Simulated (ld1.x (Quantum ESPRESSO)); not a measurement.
## Pseudopotential generation for einsteinium: RRKJ, PBE, scalar-relativistic.

Es, norm-conserving RRKJ (Kleinman–Bylander form), made with ld1.x (Quantum ESPRESSO) 7.5 (PBE, scalar-relativistic). Core [Rn] 5f10, reference 6d1 7s2 7p0. Waves: 7s (bound): rc 3.10 bohr; 7p (bound, empty): rc 4.20 bohr; 6d (bound): rc 2.35 bohr. Local part: all-electron potential smoothed inside 2.65 bohr (lloc = -1). Core correction: Bessel-smoothed model core inside 1.75 bohr.

All-electron outer shells of the reference configuration (PBE, scalar-relativistic, ld1.x):

| shell | level (eV) | outermost node (bohr) | outermost maximum (bohr) |
| --- | --- | --- | --- |
| 6p | -27.66 | 0.77 | 1.41 |
| 5f | -9.04 | 0.38 | 0.84 |
| 7s | -4.78 | 1.51 | 3.10 |
| 6d | -1.71 | 0.92 | 2.18 |
| 7p | -1.10 | 1.97 | 4.68 |

Q: Is a potential produced?

A: No. ld1.x (Quantum ESPRESSO) 7.5 stopped with "compute_chi: n is too large": the Bessel-function wave could not be built (negative determinant in compute_phi), and the routine for χ then failed on it.

Timing: the calculation behind this lasted 0.15 s of wall time on one thread (processor not recorded).
